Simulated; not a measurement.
Results of a calculation; reference values are marked as such.
The astatine ion At3+, configuration [Xe] 4f12 5d10 6s2 6p4 (not the ground configuration).

Code: a radial shooting solver on a logarithmic mesh with Libxc functionals. Model: scalar-relativistic Kohn-Sham, LDA (Slater exchange, Perdew-Wang correlation), spin-polarised, spherical densities, finite nucleus; open shells are filled with parallel spins first (spin-orbit coupling, left out, can overturn this in heavy ions); Fermi nuclear charge, rms radius 5.5391 fm.

Energy parts (eV):
| part | energy |
|---|---|
| total | -621243.91 |
| kinetic | 709146.50 |
| electron-nucleus | -1551000.64 |
| Hartree | 231370.26 |
| exchange-correlation | -10760.03 |

Orbitals (lengths in bohr, moments of r in powers of bohr; <r^-3> diverges for s and p1/2; r(max) is where P^2 peaks):
[
 {"orbital": "1s up", "occ.": "1", "eigenvalue (eV)": "-95862.70", "r(max)": "0.009311", "<r^-3>": "-"},
 {"orbital": "1s down", "occ.": "1", "eigenvalue (eV)": "-95862.64", "r(max)": "0.009311", "<r^-3>": "-"},
 {"orbital": "2s up", "occ.": "1", "eigenvalue (eV)": "-17450.50", "r(max)": "0.05437", "<r^-3>": "-"},
 {"orbital": "2s down", "occ.": "1", "eigenvalue (eV)": "-17450.34", "r(max)": "0.05437", "<r^-3>": "-"},
 {"orbital": "2p up", "occ.": "3", "eigenvalue (eV)": "-14866.64", "r(max)": "0.04557", "<r^-3>": "34140"},
 {"orbital": "2p down", "occ.": "3", "eigenvalue (eV)": "-14866.48", "r(max)": "0.04557", "<r^-3>": "34140"},
 {"orbital": "3s up", "occ.": "1", "eigenvalue (eV)": "-4325.546", "r(max)": "0.1534", "<r^-3>": "-"},
 {"orbital": "3s down", "occ.": "1", "eigenvalue (eV)": "-4323.514", "r(max)": "0.1534", "<r^-3>": "-"},
 {"orbital": "3p up", "occ.": "3", "eigenvalue (eV)": "-3592.148", "r(max)": "0.1543", "<r^-3>": "8025"},
 {"orbital": "3p down", "occ.": "3", "eigenvalue (eV)": "-3590.060", "r(max)": "0.1543", "<r^-3>": "8031"},
 {"orbital": "3d up", "occ.": "5", "eigenvalue (eV)": "-2874.890", "r(max)": "0.1257", "<r^-3>": "951.2"},
 {"orbital": "3d down", "occ.": "5", "eigenvalue (eV)": "-2873.234", "r(max)": "0.1257", "<r^-3>": "951.9"},
 {"orbital": "4s up", "occ.": "1", "eigenvalue (eV)": "-1077.364", "r(max)": "0.3428", "<r^-3>": "-"},
 {"orbital": "4s down", "occ.": "1", "eigenvalue (eV)": "-1074.294", "r(max)": "0.3428", "<r^-3>": "-"},
 {"orbital": "4p up", "occ.": "3", "eigenvalue (eV)": "-835.1430", "r(max)": "0.3624", "<r^-3>": "2055"},
 {"orbital": "4p down", "occ.": "3", "eigenvalue (eV)": "-832.2298", "r(max)": "0.3625", "<r^-3>": "2052"},
 {"orbital": "4d up", "occ.": "5", "eigenvalue (eV)": "-565.6245", "r(max)": "0.3663", "<r^-3>": "219.6"},
 {"orbital": "4d down", "occ.": "5", "eigenvalue (eV)": "-562.8010", "r(max)": "0.3664", "<r^-3>": "219.1"},
 {"orbital": "4f up", "occ.": "7", "eigenvalue (eV)": "-272.2792", "r(max)": "0.3225", "<r^-3>": "47.28"},
 {"orbital": "4f down", "occ.": "5", "eigenvalue (eV)": "-269.2931", "r(max)": "0.3228", "<r^-3>": "47.15"},
 {"orbital": "5s up", "occ.": "1", "eigenvalue (eV)": "-241.1105", "r(max)": "0.7226", "<r^-3>": "-"},
 {"orbital": "5s down", "occ.": "1", "eigenvalue (eV)": "-240.0370", "r(max)": "0.7236", "<r^-3>": "-"},
 {"orbital": "5p up", "occ.": "3", "eigenvalue (eV)": "-167.8528", "r(max)": "0.7992", "<r^-3>": "453.0"},
 {"orbital": "5p down", "occ.": "3", "eigenvalue (eV)": "-166.9969", "r(max)": "0.8005", "<r^-3>": "450.8"},
 {"orbital": "5d up", "occ.": "5", "eigenvalue (eV)": "-85.4338", "r(max)": "0.9217", "<r^-3>": "37.00"},
 {"orbital": "5d down", "occ.": "5", "eigenvalue (eV)": "-84.6791", "r(max)": "0.9232", "<r^-3>": "36.97"},
 {"orbital": "6s up", "occ.": "1", "eigenvalue (eV)": "-54.2795", "r(max)": "1.594", "<r^-3>": "-"},
 {"orbital": "6s down", "occ.": "1", "eigenvalue (eV)": "-52.9462", "r(max)": "1.589", "<r^-3>": "-"},
 {"orbital": "6p up", "occ.": "3", "eigenvalue (eV)": "-37.3169", "r(max)": "1.892", "<r^-3>": "70.85"},
 {"orbital": "6p down", "occ.": "1", "eigenvalue (eV)": "-35.9243", "r(max)": "1.891", "<r^-3>": "70.56"}
]

The highest occupied level is 6p down at -35.924 eV. Spin moment in Bohr magnetons: 4. The spin density at the nucleus is -10.79 e/bohr^3 (1s -1.28, 2s -4.35, 3s -29.48, 4s 15.29, 5s 17.04, 6s -8.01). The electron density at the nucleus is 3.791e+06 e/bohr^3 (large components only). The density falls to 0.001 e/bohr^3 at r = 3.79 bohr. Summed over all electrons, <r^2> = 51.20 bohr^2, which gives a Langevin (diamagnetic) susceptibility term of -40.5 x 10^-6 cm^3/mol.

The run behind this took 0.24 s of wall time on one thread (processor not recorded).
